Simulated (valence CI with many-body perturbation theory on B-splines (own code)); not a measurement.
Values are calculated unless marked as measured or tabulated.
Basis-set convergence for Bk⁹²⁺

Level of theory: configuration interaction combined with many-body perturbation theory (CI+MBPT): three valence electrons over a frozen Dirac-Fock core [He], a basis of 9 s, 9 p, 8 d, 6 f, 3 g, 1 h functions for each j, with the one-electron correlation potential Σ1, the two-electron term Σ2, the three-electron term Σ3, Breit, model QED; selected CI, second order for the rest, scaled by the run's own slope (own B-spline code, finite nucleus).

The last digits are not significant, and no measured levels were compared; by estimate large intervals hold to a few tenths of a per cent, small ones and those within an open d or f shell to about a per cent.

The reference run has the lowest level (2s^2 2p1/2) J=1/2 and an ionisation energy of 36143.5 eV. Its largest variational space holds 8442 state functions.

Levels are named by their leading jj configuration (3d3/2^4 stands for four electrons in 3d with j = 3/2), which in mixed levels can hold well under half, so a name can repeat and another be missing. Letters in brackets count levels of one name in rising energy.

Changed runs:
A. basis 6 s, 6 p, 5 d, 3 f, 1 g
B. basis 5 s, 5 p, 4 d, 2 f

Excitation energies of the reference run in eV, and shifts in cm⁻¹:

```tsv
Level	Reference	A	B
(2s 2p1/2^2) J=1/2	447	-197	-732
(2s^2 2p3/2) J=3/2	5319	+315	+136
(2s 2p1/2 2p3/2) J=3/2 [a]	5635	+50	-783
(2s 2p1/2 2p3/2) J=5/2	5677	+700	+261
(2s 2p1/2 2p3/2) J=3/2 [b]	5793	+529	+288
(2s 2p1/2 2p3/2) J=1/2	5794	+451	-5.5
(2p1/2^2 2p3/2) J=3/2	6247	-114	-925
(2s 2p3/2^2) J=5/2	10974	+567	-220
(2s 2p3/2^2) J=1/2	11136	+368	-181
(2s 2p3/2^2) J=3/2	11137	+621	+195
(2p1/2 2p3/2^2) J=3/2	11489	+259	-766
(2p1/2 2p3/2^2) J=5/2	11508	+612	-15
Ionisation energy (eV)	36143.5	+0.05	-0.026
```

Cost: 3 timed runs behind this took 4.3 to 11 s of wall time each, on one thread of Arm Neoverse V1. The hosts were shared with other jobs, which can slow a run.
